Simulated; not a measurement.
Reactions of ClFSn, SMILES `[F][Sn][Cl]`.

Gas-phase electronic energies from the program, PBE0-D4/def2-TZVP geometries. CCSD(T)/CBS is the MP2 limit (def2-TZVPP, def2-QZVPP) plus CCSD(T) − MP2 in def2-TZVPP, frozen cores. This one scheme is used for every species. def2 core potentials past Kr. For Br, Sn, V outer-core shells are correlated without core-valence functions, which leaves a few kJ/mol of doubt a bond. Scalar relativity is left out up to krypton. Each species was taken in one conformer, which may not be the lowest.

(1) Order these by ΔE at CCSD(T)/CBS, lowest first. (Best estimate.)
A. `[F][Sn][Cl]` + `[NH]=[V]([NH2])([NH2])[OH]` → `[NH2][Sn][F]` + `[NH]=[V]([NH2])([OH])[Cl]`
B. `[F][Sn][Cl]` + `CC[SiH2]O[SiH3]` → `[SiH3][O][Sn][Cl]` + `CC[SiH2]F`
C. `[F][Sn][Cl]` + `CCC` → `C[CH](C)[Sn][F]` + HCl
D. `[F][Sn][Cl]` + HBr → `[Cl][Sn][Br]` + H–F
E. `[F][Sn][Cl]` + `CO[SiH2][SnH3]` → `C[O][Sn][F]` + `Cl[SiH2][SnH3]`
F. `[F][Sn][Cl]` + `CC(C)CCCl` → `C[CH](C)[Sn][F]` + `ClCCCl`
G. `[F][Sn][Cl]` + H₂O → `[OH][Sn][F]` + HCl
H. `[F][Sn][Cl]` + `C[Si]F` → `[CH3][Sn][F]` + `F[Si]Cl`

Largest T1 diagnostic: 0.030, for `[NH]=[V]([NH2])([OH])[Cl]`, so its coupled-cluster energy is less sure.

Results:

(1) D (-0.46 eV), B (-0.15 eV), A (0.00 eV), H (+0.21 eV), E (+0.48 eV), G (+0.70 eV), C (+1.84 eV), F (+2.15 eV).

Wall-clock times of runs on species here: PBE0-D4/def2-TZVP vibrational analysis (19 runs), 0.8 s to 6.2 min each. They ran on 2 to 4 threads of various AMD EPYC, Arm Neoverse and Intel Xeon processors (where recorded), plus one NVIDIA H100 GPU for one of the runs. Some shared hosts and GPUs; development build.
